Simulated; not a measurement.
The phosphorus ion P+, configuration [Ne] 3s1 3p2 3d1 (not the ground configuration). Calculated with a radial shooting solver on a logarithmic mesh with Libxc functionals: scalar-relativistic Kohn-Sham, RPBE, spin-unpolarised, spherical densities, finite nucleus; Fermi nuclear charge, rms radius 3.1889 fm.

Unscreened Slater integrals over Kohn-Sham orbitals (cm^-1). Empty in this configuration: 4s.

integral,value
"F0(3d,3d)",61256
"F2(3d,3d)",28850
"F4(3d,3d)",18062
"F0(3d,3p)",73796
"F2(3d,3p)",33088
"G1(3d,3p)",40546
"G3(3d,3p)",23954
"F0(3d,3s)",76751
"G2(3d,3s)",27946
"F0(3d,2p)",85551
"F2(3d,2p)",7991.3
"G1(3d,2p)",3756.6
"G3(3d,2p)",2094.0
"F0(3d,4s)",45679
"G2(3d,4s)",12701
"F0(3p,3p)",96803
"F2(3p,3p)",49280
"F0(3p,3s)",103210
"G1(3p,3s)",68405
"F0(3p,2p)",131570
"F2(3p,2p)",21344
"G0(3p,2p)",8596.9
"G2(3p,2p)",8456.6
"F0(3p,4s)",49764
"G1(3p,4s)",4449.5
"F0(3s,3s)",111130
"F0(3s,2p)",147450
"G1(3s,2p)",10653
"F0(3s,4s)",50605
"G0(3s,4s)",2835.6
"F0(2p,2p)",417040
"F2(2p,2p)",192300
"F0(2p,4s)",55130
"G1(2p,4s)",1425.2
"F0(4s,4s)",39540

Derived for the open shells (J is the average intra-shell exchange parameter used in DFT+U). 3p: J = F2/5 = 9856 cm^-1; in LS coupling 1D lies 6 F2/25 = 11830 cm^-1 above 3P. 3d: Racah B = F2/49 - 5 F4/441 = 384.0 cm^-1, C = 35 F4/441 = 1434 cm^-1, C/B = 3.73, F4/F2 = 0.626, J = (F2 + F4)/14 = 3351 cm^-1.

Time and hardware: the run behind this took 0.18 s of wall time on one thread (processor not recorded).
